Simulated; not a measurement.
Kinetic energies: the exact non-interacting value of the Kohn-Sham orbitals and orbital-free approximations, in hartree. Species: Mt4+ [Rn] 5f14 6d5; Lu+ [Xe] 4f14 6s2. Calculated with a radial shooting solver on a logarithmic mesh with Libxc functionals: non-relativistic Kohn-Sham, exchange-only LDA, spin-polarised, spherical densities, point nucleus. Every spin shell is full or empty, so the densities are truly spherical. Functionals are evaluated on that one density, not self-consistently.

functional         Mt4+      Lu+
exact           38362.3  13840.8
Thomas-Fermi      36764    13167
TF + vW           48993    18272
TF + vW/9         38123    13735
TF + vW/5         39210    14188
LC94              38378    13834
APBEK             38383    13838
revAPBEK          38427    13858
Perdew 92         38125    13736
Thakkar           38034    13729
Pearson           38076    13711
LKT               43798    16137
PG1               42587    15631
DePristo-Kress    38286    13805
Ernzerhof         38191    13766

Timing: of two timed runs behind this, the shorter needed 0.3 s of wall time and the longer 0.32 s, on one thread (processor not recorded).
